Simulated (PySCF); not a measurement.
An unknown shows these calculated signals:

$^{1}$H NMR (500 MHz, computed): δ 6.56 (m, 1H), 6.51 (m, 1H), 6.09 (d, 1H), 2.63 (t, 2H), 1.84 (m, 2H), 1.00 (t, 3H).

$^{13}$C{$^{1}$H} NMR (computed): δ 159.1 (C), 140.7 (CH), 134.6 (CH), 126.1 (CH), 31.5 (CH2), 20.8 (CH2), 14.3 (CH3).

Calculated, not measured (PySCF): geometry from PBE0-D3(BJ)/def2-SVP, shieldings: GIAO PBE0/pcSseg-1. Non-relativistic Hamiltonian, no solvent, one averaged value for each set of equivalent atoms, a single conformation.

Shifts are taken against calculated references (same method and geometry level): $^{1}$H and $^{13}$C against TMS.

Question: Which of these does the molecule contain: a (CH3)2CH unit, an amide, a carboxylic acid, a non-aromatic C=C double bond, a CH3CH2 unit?

Answer: 
- A (CH3)2CH unit: no.
- An amide: no.
- A carboxylic acid: no.
- A non-aromatic C=C double bond: yes.
- A CH3CH2 unit: yes (δC 14.3, 20.8; δH 1.00 (t), 1.84 (m)).

The data belong to `CCCC1=CC=CS1(=O)=O`, C7H10O2S; they needn't prove each group on their own.

Carbon signals by region: 4 in the sp2 and nitrile region (100–160 ppm), 3 below 50 ppm.

Shifts are as computed. Against solution values, carbons near 30 ppm lie about +2 ppm off and those near 130 ppm about +5 ppm. Of 1211 compounds with measured shifts, 218 miss one by over three times the rms of a fit or turn the order of signals round; such compounds aren't used in these exercises. Multiplicities follow the n + 1 count of equivalent neighbours, as no J values were calculated; m marks all less simple cases, F and P coupling included.

Run time: the PBE0/pcSseg-1 NMR shielding run behind this (20 atoms in its input) took 45 s of wall time on one thread (processor not recorded).
